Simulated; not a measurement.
Program: an electronic-structure code.

input.yaml

```yaml
crystal:
  periodic: [false, false, false]
  atoms:
    - { symbol: C, position_ang: [-0.023345, 0.030686, -2.549956] }
    - { symbol: "N", position_ang: [0.234326, 0.417174, -1.512528] }
    - { symbol: H, position_ang: [-0.298276, -0.269294, -3.607776] }
    - { symbol: As, position_ang: [0.295187, 0.357698, 1.823497] }
    - { symbol: H, position_ang: [0.710971, -0.914259, 1.23626] }
    - { symbol: H, position_ang: [-0.189602, -0.380339, 3.054244] }
    - { symbol: H, position_ang: [-1.071388, 0.206647, 1.242872] }
basis:
  gaussian: { orbitals: def2-SVP }
hamiltonian:
  xc: { name: BHLYP }
  dispersion: d4
md:
  timestep: 10.0
  n_steps: 25
  ensemble: nvt_langevin
  temperature: 700.0
  initial_velocities: maxwell_boltzmann
  seed: 878649
  friction: 0.02
scf:
  lower_state_search: "off"
```

Launched with:

```bash
$ dft run input.yaml --threads 1 --pin off --max-ram 2048MiB --backend cpu --events-out ev --progress --plain --runs-dir out
```

Task: What happens when this is run, and what is wrong with the input?

Result: The time step is many times too long. The program accepted the input, but its numbers aren't properties of this system. The run was cut off at its time limit.

```
md step     0: t =     0.00 fs  T =   600.0 K  F+E_penalty+E_count = -63420.40571302 eV  E_kin = 0.542892 eV  (14 SCF iters)
md step     2: t =    20.00 fs  T = 61305217738.5 K  F+E_penalty+E_count = -63223.71327621 eV  E_kin = 55470186.655916 eV  (227 SCF iters)
md step     3: t =    30.00 fs  T = 41188440558.2 K  F+E_penalty+E_count = -63379.24248300 eV  E_kin = 37268124.478026 eV  (329 SCF iters)
md step     4: t =    40.00 fs  T = 27609248246.0 K  F+E_penalty+E_count = -63378.69470753 eV  E_kin = 24981399.791560 eV  (299 SCF iters)
md step     5: t =    50.00 fs  T = 18507158117.1 K  F+E_penalty+E_count = -63378.57682227 eV  E_kin = 16745646.669154 eV  (98 SCF iters)
md step     6: t =    60.00 fs  T = 12405193514.9 K  F+E_penalty+E_count = -63378.52349938 eV  E_kin = 11224467.103421 eV  (172 SCF iters)
md step     7: t =    70.00 fs  T = 8315210691.4 K  F+E_penalty+E_count = -63378.49406274 eV  E_kin = 7523768.875606 eV  (173 SCF iters)
md step     8: t =    80.00 fs  T = 5574346036.0 K  F+E_penalty+E_count = -63378.47595553 eV  E_kin = 5043779.738661 eV  (226 SCF iters)
[... lines left out ...]
md step    13: t =   130.00 fs  T = 754516342.1 K  F+E_penalty+E_count = -63378.44260033 eV  E_kin = 682701.471021 eV  (100 SCF iters)
md step    14: t =   140.00 fs  T = 506067229.4 K  F+E_penalty+E_count = -63378.43979339 eV  E_kin = 457899.746704 eV  (105 SCF iters)
md step    15: t =   150.00 fs  T = 339368128.0 K  F+E_penalty+E_count = -63378.43752242 eV  E_kin = 307067.067005 eV  (41 SCF iters)
md step    16: t =   160.00 fs  T = 227563444.4 K  F+E_penalty+E_count = -63378.43562975 eV  E_kin = 205903.954029 eV  (17 SCF iters)
Error: SIGTERM received: run cancelled behind 402 evaluations of the mean field
```

Time and hardware: the BHLYP-D4/def2-SVP dynamics run behind this (7 atoms in its input) was stopped at its time limit after 90 s of wall time on one thread of Intel Xeon Platinum 8488C (Sapphire Rapids), with a peak memory of 0.19 GiB. The host was shared with other jobs. The program was a development build.
